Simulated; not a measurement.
Species: Se IV. Configuration: [Ar] 3d10 4s2 4p1. Method: non-relativistic Kohn-Sham, RPBE, spin-polarised, spherical densities, point nucleus; open shells are filled with parallel spins first; computed with a radial shooting solver on a logarithmic mesh with Libxc functionals.

Local quantities along the radius. ELF = 1/(1 + alpha^2) is the electron localisation function; alpha = (tau - tau_W)/tau_unif compares the Pauli kinetic energy density with that of the uniform gas (summed over spins); r v_xc is r times the local exchange-correlation potential of spin up (hartree bohr).

r (bohr)    ELF    alpha    r v_xc
0.00169   1.000  0.01661  -0.08420
0.0022    1.000  0.01740  -0.09824
0.002865  1.000  0.01849   -0.1160
0.003731  1.000  0.02001   -0.1384
0.004858  1.000  0.02220   -0.1662
0.006326  0.999  0.02541   -0.2002
0.008237  0.999  0.03032   -0.2409
0.01081   0.999  0.03848   -0.2899
0.01408   0.997  0.05211   -0.3432
0.01833   0.994  0.07725   -0.3992
0.02387   0.984   0.1282   -0.4531
0.03108   0.945   0.2421   -0.4973
0.04047   0.792   0.5119   -0.5237
0.0527    0.468    1.065   -0.5305
0.06917   0.292    1.557   -0.5424
0.09007   0.419    1.178   -0.6423
0.1173    0.688   0.6736   -0.7882
0.1527    0.789   0.5165   -0.8801
0.1989    0.646   0.7396   -0.8767
0.259     0.290    1.563   -0.7986
0.3372    0.332    1.417   -0.8913
0.4426    0.681   0.6849    -1.104
0.5763    0.777   0.5351    -1.179
0.7504    0.660   0.7170    -1.079
0.9771    0.324    1.444   -0.8742
1.272     0.200    1.998   -0.7596
1.657     0.518   0.9641   -0.8450
2.157     0.749   0.5789   -0.7394
2.832     0.522   0.9567   -0.4763
3.687     0.090    3.179   -0.5241
4.801     0.003    19.27   -0.2308

On this mesh the ELF has minima near r = 0.069, 0.30, 1.3 bohr, which separate the shells, and maxima near 0.15 (0.79), 0.58 (0.78), 2.2 (0.75).

The calculation behind this took 0.21 s of wall time on one thread of Arm Neoverse N1. The host was shared with other jobs, which can slow a run.
